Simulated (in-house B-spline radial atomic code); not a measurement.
A run on P- that did not converge. Method: non-relativistic B97-1, spin-polarised, spherical fractional occupations, exact exchange averaged over the configuration, point nucleus; computed with an all-electron radial atomic-structure program (B-spline basis).

Command:
```bash
python run_scf.py task.json out
```
Settings:
```
Z                15
configuration    [Ne] 3s2 3p4
hamiltonian      nr
method           b97_1
spin_polarised   True
exact_exchange   averaged over the configuration
```

First and last ten iterations of the last attempt (damped for 15 steps, keeping 80 % of the old Fock matrix, then DIIS):
```
 iter        energy (Eh)    residual
    1        -340.061203    2.34e-01
    2        -340.580245    9.97e-02
    3        -340.914802    6.73e-02
    4        -341.094374    4.49e-02
    5        -341.186943    2.86e-02
    6        -341.232215    1.81e-02
    7        -341.253048    1.20e-02
    8        -341.262071    7.84e-03
    9        -341.265807    5.10e-03
   10        -341.204066    1.81e-02
  111        -341.256137    9.84e-03
  112        -341.204036    1.88e-02
  113        -341.256730    9.50e-03
  114        -341.258593    8.58e-03
  115        -341.201269    1.95e-02
  116        -341.199482    1.98e-02
  117        -341.200042    1.98e-02
  118        -341.205199    1.86e-02
  119        -341.207737    1.79e-02
  120        -341.206222    1.83e-02
 not converged after 120 iterations
```

The smallest residual met was 2.3e-03; the threshold is about 1e-07. No energy from this run should be used. Cost of the run: 2.3 s on 1 thread of Arm Neoverse V1, on a shared host.
